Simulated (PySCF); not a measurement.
**Question.** What does the PBE0-D3(BJ)/def2-SVP structure of `COP(=O)(OC)OC` (trimethyl phosphate) look like in three dimensions?

**Answer.** 
Z-matrix in Å and degrees, rows numbered from 1:
```
C 
O   1  1.4183
P   2  1.6005  1  119.22
O   3  1.4787  2  115.99  1   -41.93
O   3  1.6001  2  102.04  1  -169.49
C   5  1.4178  3  119.47  2    81.15
O   3  1.5991  2  102.21  1    85.37
C   7  1.4181  3  119.41  2  -170.48
H   1  1.1015  2  110.44  3   -80.82
H   1  1.1008  2  110.75  3    40.52
H   1  1.0981  2  107.39  3   160.24
H   6  1.1015  5  110.42  3   -79.70
H   6  1.0976  5  107.35  3   161.35
H   6  1.1010  5  110.82  3    41.72
H   8  1.1009  7  110.79  3    39.35
H   8  1.0978  7  107.43  3   159.01
H   8  1.1014  7  110.39  3   -82.02
```

O2 (oxygen bonded to C and P) is bent (angle 119.2°). P3 (phosphoryl phosphorus) is distorted tetrahedral (angles from 101.9° to 116.4°). All 3 C–O bonds measure 1.418 Å. The 4 O–P bonds span 1.479 Å (P3=O4, drawn double) to 1.601 Å (O2–P3, drawn single), a spread of 0.122 Å.

Computed with PySCF 2.14.0, PBE0-D3(BJ)/def2-SVP geometry optimisation, gas phase.

Point group: near C3, missed by 0.09 Å at most; the miss may be what the optimiser left on a soft mode. Whether it is a minimum is left open (no frequencies). One conformer, not necessarily the lowest (C1–O2–P3–O4 -42°, O2–P3–O5–C6 81°, O2–P3–O7–C8 -170°).

Timing: the PBE0-D3(BJ)/def2-SVP geometry optimisation behind this (17 atoms in its input) took 95 s on one thread of Arm Neoverse V1, with a peak memory of 0.64 GiB. The host was shared with other jobs, which can slow a run.
